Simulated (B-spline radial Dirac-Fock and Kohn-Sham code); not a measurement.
Pu³⁵⁺: scattering cross sections and density moments

System: the Pu³⁵⁺ ion in the configuration [Kr] 4d10 4f13.

Model: configuration-average Dirac-Fock orbitals. Program: a radial atomic solver.

- Sum of ⟨r⟩: 13.04 bohr
- Sum of ⟨r²⟩: 4.198 bohr²
- Sum of ⟨1/r⟩: 774.73 per bohr
- Langevin diamagnetic susceptibility: -3.32 × 10⁻⁶ cm³/mol
- Lamb shielding (α²/3)Σ⟨1/r⟩: 13750 ppm

Coherent scattering is the Thomson cross section weighted by f₀², without anomalous dispersion; incoherent scattering is Klein-Nishina weighted by S. The Lamb formula is the non-relativistic shielding expression. Electron correlation is left out. A dash stands where the photon energy is too low for the approximation behind that column; near and below the binding energies the other columns are rough too.

```tsv
hν (keV)	coherent (b)	incoherent (b)	incoherent per electron (b)
2	2284	–	–
10	1711	–	–
17.4793	1104	7.682	0.130
20	953.5	8.907	0.151
30	582.4	12.93	0.219
50	291.5	17.86	0.303
100	97.82	21.48	0.364
1000	1.486	12.22	0.207
```

Incoherent scattering overtakes coherent scattering between 100 and 1000 keV.

Values without a named source are computed, but for edge energies of neutral atoms, which are taken from tables.
